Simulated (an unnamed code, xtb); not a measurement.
PBE-D3(BJ) against CCSD(T) for CH3F, multiplicity 1. Each level is taken at its own relaxed geometries (xtb for GFN1-xTB; the unnamed code for the rest; where no basis is named, def2-TZVP; correlated levels with the program's default frozen cores; DFT functionals carry a dispersion term only where D3 is named; B3LYP without a tag has the VWN-RPA local term).

The structure compared is the lowest at CCSD(T) among those that both levels reach and that pass the checks made (modes over 15 cm⁻¹, clear bonding, no singlet with degenerate open orbitals and, where defined, T1 under 0.022 for singlets or 0.03 for open shells and <S²> within 0.1 of the pure value). Its geometry at CCSD(T):

```xyz
5

C      0.0000     0.0581     0.0291
H      0.8952     0.1430     0.6495
H      0.0000     0.8367    -0.7373
H     -0.8952     0.1430     0.6495
F      0.0000    -1.1808    -0.5906
```
Charge 0, spin multiplicity 1.

```csv
quantity,GFN1-xTB,B3LYP/6-31G*,HF,PBE-D3(BJ),B3LYP (VWN5)-D3(BJ),MP2/6-31G*,MP2,CCSD(T)
mean C–H bond (Å),1.092,1.096,1.082,?,1.091,1.092,1.089,1.092
mean F–C bond (Å),1.361,1.383,1.361,?,1.390,1.392,1.385,1.385
highest mode (cm⁻¹),3060,3112,3262,?,3108,3214,3187,3131
harmonic zero-point energy (kcal/mol),24.08,24.79,26.22,?,24.53,25.43,25.09,24.79
```

Question: Estimate the withheld PBE-D3(BJ) values from the levels shown.

Answer: 
- mean C–H bond (Å), PBE-D3(BJ): 1.100
- mean F–C bond (Å), PBE-D3(BJ): 1.395
- highest mode (cm⁻¹), PBE-D3(BJ): 3039
- harmonic zero-point energy (kcal/mol), PBE-D3(BJ): 23.85

PBE-D3(BJ) − CCSD(T): mean C–H bond (Å) +0.008; mean F–C bond (Å) +0.010; highest mode (cm⁻¹) -91; harmonic zero-point energy (kcal/mol) -0.94.

The ab initio and DFT runs are restricted. Only some starts were tried; other isomers or loose complexes may lie lower. Modes are matched by rank, not by symmetry. 

CCSD(T) is a level with limits of its own, so these are differences from it and not errors. Differences are taken before rounding.
Bonds are judged by distance (1.2 times the sum of covalent radii, 1.32 for bridging hydrogen, 1.5 where pieces are held stiffly; atoms across a flat four-ring of two O, N, S or halogen bridges, and doubly bridged s-block atoms, are not joined).
